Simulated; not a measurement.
A set of 12 reactions (ligand exchange), with CCSD(T)/CBS values in kJ/mol:

```csv
reaction,ΔE
`[F][Al]([SH])[O][SiH3]` + `[SiH3][GaH][SH]` → `[SiH3][S][GaH][SiH3]` + `[OH][Al]([F])[SH]`,48.6
`CC(F)[BH][AlH2]` + H–F → `[F][AlH2]` + `BC(C)F`,-188.8
`[F][Zn][GaH2]` + CH₃SH → `C[S][Zn][F]` + `[GaH3]`,-14.3
`F[SiH2][O][GeH2][Cl]` + H–F → `[F][GeH2][Cl]` + `O[SiH2]F`,-6.9
`C=CN([SiH2]Cl)[SiH2]Cl` + `N[SiH2]F` → `F[SiH2]N[SiH2]Cl` + `C=CN[SiH2]Cl`,-7.9
`C[CH2][Cd][CH3]` + H–F → `C[CH2][Cd][F]` + CH₄,-84.6
`C[Se]P` + `[AsH3]` → `C[Se][AsH2]` + PH₃,-13.4
`C[N]=[Nb]([CH3])([NH2])[Cl]` + H–F → `C[N]=[Nb]([CH3])([NH2])[F]` + HCl,10.9
`C[S][Zn][Br]` + `OCO` → `OC[O][Zn][Br]` + CH₃SH,29.5
`F[CH2][GeH3]` + `CC=N` → `C/C=[N]\[GeH3]` + `CF`,-22.6
`C[S][Zn][Br]` + HBr → `[Br][Zn][Br]` + CH₃SH,-64.2
`F[Si](F)(F)[SiH](Cl)Cl` + H₂S → `F[Si](F)(F)S` + `Cl[SiH2]Cl`,-76.2
```

Gas-phase electronic energies from the program, PBE0-D4/def2-TZVP geometries. CCSD(T)/CBS is the MP2 limit (def2-TZVPP, def2-QZVPP) plus CCSD(T) − MP2 in def2-TZVPP, frozen cores. This one scheme is used for every species. Functionals use def2-TZVPP. B3LYP here is the variant with VWN-RPA as its local correlation; programs differ in this. def2 core potentials past Kr. For As, Br, Cd, Ga, Ge, Nb, Se outer-core shells are correlated without core-valence functions, which leaves a few kJ/mol of doubt a bond. Scalar relativity is left out up to krypton. Each species was taken in one conformer, which may not be the lowest. Close contacts that the SMILES don't draw, and that count in the energies: Al···F 2.07 Å in `CC(F)[BH][AlH2]`; Zn···O 2.23 Å in `OC[O][Zn][Br]`.

Task: Give the mean, mean absolute and largest difference (level minus CCSD(T)/CBS, kJ/mol) for: r2SCAN-D4, ωB97M-V, B2PLYP, PBE, B3LYP, HF/def2-TZVPP, MP2/def2-TZVPP, SCS-MP2/def2-TZVPP, CCSD(T)/def2-TZVPP, HF/def2-QZVPP, SCS-MP2/def2-QZVPP, HF/CBS(def2), MP2/CBS(def2), CCSD/CBS(def2). (Estimate.)

Result: The calculation gave: 
```csv
level,mean,mean absolute,largest
r2SCAN-D4,-2.7,4.9,-14.6
ωB97M-V,-2.0,4.0,-13.5
B2PLYP,-3.4,5.9,-14.8
PBE,-0.1,10.6,-18.0
B3LYP,-4.3,10.3,-18.4
HF/def2-TZVPP,-10.4,14.8,-37.7
MP2/def2-TZVPP,0.5,5.4,14.2
SCS-MP2/def2-TZVPP,-2.0,4.6,-15.6
CCSD(T)/def2-TZVPP,0.2,2.3,6.7
HF/def2-QZVPP,-11.4,16.1,-39.8
SCS-MP2/def2-QZVPP,-2.4,4.2,-15.8
HF/CBS(def2),-11.5,16.2,-40.1
MP2/CBS(def2),0.3,5.7,15.9
CCSD/CBS(def2),-1.3,2.4,-6.1
```

The largest T1 diagnostic in the set is 0.019, for `C[N]=[Nb]([CH3])([NH2])[F]` (customary mark 0.02).

CCSD(T)/CBS is a level of theory with its own doubt, and the functionals carry their triple-zeta basis error, so these figures describe this set and don't rank the functionals.

Wall times of runs on species here (2 to 14 atoms): PBE0-D4/def2-TZVPP single point (42 runs), 0.15 to 20 s each on 2 to 4 threads, plus one NVIDIA H100 GPU for 4 of the runs; CCSD(T)/def2-QZVPP single point (12 runs), 0.75 s to 2.5 min each on 2 to 4 threads, plus one NVIDIA H100 GPU for one of the runs; MP2/def2-QZVPP single point (25 runs), 3.6 to 34 s each on 2 to 4 threads, plus one NVIDIA H100 GPU for 4 of the runs; PBE0-D4/def2-TZVP vibrational analysis (40 runs), 1.2 s to 3.6 min each on 2 to 4 threads, plus one NVIDIA H100 GPU for 4 of the runs. They ran on various AMD EPYC, Arm Neoverse and Intel Xeon processors (where recorded). Some hosts and some GPUs were shared, and the program was a development build.
